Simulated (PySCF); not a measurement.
# Mayer bond orders and bond lengths

Species: C₂H₈N₂Si.
Atom-mapped SMILES: `[CH2:1]1[CH2:2][NH:3][SiH2:4][NH:5]1` (hydrogens: H6, H7 on C1; H8, H9 on C2; H10 on N3; H11, H12 on Si4; H13 on N5)

Geometry (PBE0-D3(BJ)/def2-SVP, Å), atoms numbered from 1 in this order:
```xyz
13
C2H8N2Si angstrom
C     -1.225    0.049   -0.264
C     -0.394   -1.187    0.084
N      0.991   -0.823   -0.163
Si     1.238    0.872    0.132
N     -0.469    1.192    0.222
H     -1.391    0.079   -1.361
H     -2.217   -0.015    0.216
H     -0.707   -2.041   -0.542
H     -0.583   -1.467    1.141
H      1.676   -1.541    0.036
H      1.989    1.553   -0.976
H      1.967    1.233    1.393
H     -0.885    2.097    0.047
```

Bond orders from the PBE0/pcSseg-1 density (PySCF). Geometry: PBE0-D3(BJ)/def2-SVP, one conformer, isolated molecule.

Q: How far do the computed orders between heavy atoms stray from the drawn ones?

A: The largest departure is 0.040, at C2–N3 (drawn single, 0.960) and N5–C1 (drawn single, 0.960).

Q: Set the Mayer orders of the bonds beside their lengths.

A: 
| bond | drawn as | length (Å) | Mayer order |
| --- | --- | --- | --- |
| C1–C2 | single | 1.528 | 1.034 |
| C2–N3 | single | 1.454 | 0.960 |
| N3–Si4 | single | 1.738 | 0.982 |
| Si4–N5 | single | 1.739 | 0.981 |
| N5–C1 | single | 1.454 | 0.960 |
| C1–H6 | single | 1.110 | 0.944 |
| C1–H7 | single | 1.104 | 0.952 |
| C2–H8 | single | 1.104 | 0.952 |
| C2–H9 | single | 1.110 | 0.944 |
| N3–H10 | single | 1.012 | 0.932 |
| Si4–H11 | single | 1.501 | 0.880 |
| Si4–H12 | single | 1.501 | 0.880 |
| N5–H13 | single | 1.012 | 0.932 |

Q: Sum the orders of all bonds at each heavy atom with more than one neighbour and set the sums beside the valence in the SMILES.

A: C1 3.890 (drawn 4), C2 3.890 (drawn 4), N3 2.874 (drawn 3), Si4 3.723 (drawn 4), N5 2.873 (drawn 3). Orders between atoms that aren't bonded are not in these sums.

Mayer orders depend on the basis set.

Timing: the PBE0/pcSseg-1 NMR shielding run behind this (13 atoms in its input) took 10 s on one thread (processor not recorded).
